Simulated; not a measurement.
Values are calculated unless marked as measured or tabulated.
The radon ion Rn14+, configuration [Kr] 4d10 4f14 5s1 5p6 5d5 (not the ground configuration).

Level of theory: scalar-relativistic Kohn-Sham, LDA (Slater exchange, Perdew-Wang correlation), spin-polarised, spherical densities, finite nucleus; open shells are filled with parallel spins first (spin-orbit coupling, left out, can overturn this in heavy ions); Fermi nuclear charge, rms radius 5.6915 fm (a radial shooting solver on a logarithmic mesh with Libxc functionals).

Energy parts (eV):
part                       energy
total                  -638584.10
kinetic                 731704.19
electron-nucleus      -1582722.70
Hartree                 223247.51
exchange-correlation    -10813.10

Orbitals (lengths in bohr, moments of r in powers of bohr; r(max) is where P^2 peaks):
| orbital | occ. | eigenvalue (eV) | r(max) |
|---|---|---|---|
| 1s up | 1 | -98751.43 | 0.009136 |
| 1s down | 1 | -98751.05 | 0.009136 |
| 2s up | 1 | -18208.87 | 0.05346 |
| 2s down | 1 | -18207.72 | 0.05346 |
| 2p up | 3 | -15495.50 | 0.04491 |
| 2p down | 3 | -15494.49 | 0.04491 |
| 3s up | 1 | -4667.606 | 0.1509 |
| 3s down | 1 | -4666.878 | 0.1509 |
| 3p up | 3 | -3899.932 | 0.1520 |
| 3p down | 3 | -3899.177 | 0.1520 |
| 3d up | 5 | -3161.847 | 0.1238 |
| 3d down | 5 | -3160.892 | 0.1238 |
| 4s up | 1 | -1313.098 | 0.3373 |
| 4s down | 1 | -1311.790 | 0.3374 |
| 4p up | 3 | -1061.066 | 0.3574 |
| 4p down | 3 | -1059.694 | 0.3574 |
| 4d up | 5 | -783.7288 | 0.3616 |
| 4d down | 5 | -782.1227 | 0.3616 |
| 4f up | 7 | -481.1314 | 0.3190 |
| 4f down | 7 | -479.3195 | 0.3188 |
| 5s up | 1 | -454.6087 | 0.7099 |
| 5s down | 0 | -448.3763 | 0.7073 |
| 5p up | 3 | -375.7835 | 0.7807 |
| 5p down | 3 | -369.0581 | 0.7782 |
| 5d up | 5 | -284.4481 | 0.8771 |
| 5d down | 0 | -277.6741 | 0.8757 |

The highest occupied level is 5d up at -284.45 eV. The configuration is held as typed, so some empty levels lie below it. The density falls to 0.001 e/bohr^3 at r = 2.08 bohr. Summed over all electrons, <r^2> = 16.39 bohr^2, which gives a Langevin (diamagnetic) susceptibility term of -13 x 10^-6 cm^3/mol. The electron density at the nucleus is 4.072e+06 e/bohr^3 (large components only).

Run time: the calculation behind this took 0.2 s on one thread (processor not recorded).
